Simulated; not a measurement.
The numbers below are computed, except where a source is named.
Neutral indium, configuration [Kr] 4d10 5s2 5p1 (the NIST ground configuration).

Level of theory: Dirac Kohn-Sham, exchange-only LDA, spin-unpolarised, spherical densities, point nucleus; open shells fill j = l - 1/2 first (a radial shooting solver on a logarithmic mesh with Libxc functionals).

Energy parts (eV):
| part | energy |
|---|---|
| total | -159822.404 |
| kinetic | 167992.934 |
| electron-nucleus | -388215.112 |
| Hartree | 64479.452 |
| exchange | -4079.677 |

Orbitals (lengths in bohr, moments of r in powers of bohr; <r^-3> diverges for s and p1/2):
| orbital | occ. | eigenvalue (eV) | <r> | <r^-3> | <1/r> | <r^2> |
|---|---|---|---|---|---|---|
| 1s1/2 | 2 | -27700.79 | 0.02974 | - | 51.81 | 0.001197 |
| 2s1/2 | 2 | -4145.620 | 0.1282 | - | 11.99 | 0.01945 |
| 2p1/2 | 2 | -3868.002 | 0.1085 | - | 11.98 | 0.01447 |
| 2p3/2 | 4 | -3657.454 | 0.1138 | 4015 | 11.19 | 0.01578 |
| 3s1/2 | 2 | -784.7448 | 0.3490 | - | 4.220 | 0.1394 |
| 3p1/2 | 2 | -672.5717 | 0.3399 | - | 4.131 | 0.1343 |
| 3p3/2 | 4 | -634.5545 | 0.3510 | 738.1 | 3.937 | 0.1431 |
| 3d3/2 | 4 | -435.3877 | 0.3226 | 115.3 | 3.783 | 0.1238 |
| 3d5/2 | 6 | -427.5911 | 0.3261 | 107.9 | 3.733 | 0.1264 |
| 4s1/2 | 2 | -117.8149 | 0.8479 | - | 1.648 | 0.8150 |
| 4p1/2 | 2 | -81.1006 | 0.9011 | - | 1.528 | 0.9303 |
| 4p3/2 | 4 | -74.3753 | 0.9322 | 130.4 | 1.464 | 0.9960 |
| 4d3/2 | 4 | -17.7433 | 1.179 | 13.11 | 1.145 | 1.675 |
| 4d5/2 | 6 | -16.8813 | 1.197 | 12.09 | 1.128 | 1.728 |
| 5s1/2 | 2 | -7.3459 | 2.629 | - | 0.4916 | 7.972 |
| 5p1/2 | 1 | -1.9794 | 3.753 | - | 0.3466 | 16.93 |
| 5p3/2 | 0 | -1.6963 | 3.979 | 5.323 | 0.3264 | 19.08 |

The highest occupied level is 5p1/2 at -1.979 eV. For comparison, the ionisation energy in NIST's Atomic Spectra Database is 5.786 eV (measured). In exact Kohn-Sham theory the highest level is minus the ionisation energy, but local and semilocal functionals leave it too shallow, through self-interaction and a potential that decays too fast; potentials with the right tail come closer. The density falls to 0.001 e/bohr^3 at r = 4.64 bohr.

Beside tabulated values, note that spin-unpolarised runs miss the spin-polarisation part of the exchange energy of open shells.

The calculation behind this took 0.15 s of wall time on one thread (processor not recorded).
